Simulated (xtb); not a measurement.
The xtb input:
```
$ xtb mol.xyz --gfn 1 --chrg -1 --opt --json

# file mol.xyz
3

S      0.94644799    -0.39404571    -0.01196883
S     -0.90814585     0.48039497     0.01315913
H     -1.71335831    -0.49023094     0.00389898
```

What does this run give for the total energy at the end of the optimisation, HOMO-LUMO gap?


```yaml
total_energy_at_the_end_of_the_optimisation: -8.0851 Eh
HOMO-LUMO gap: 3.25 eV
```
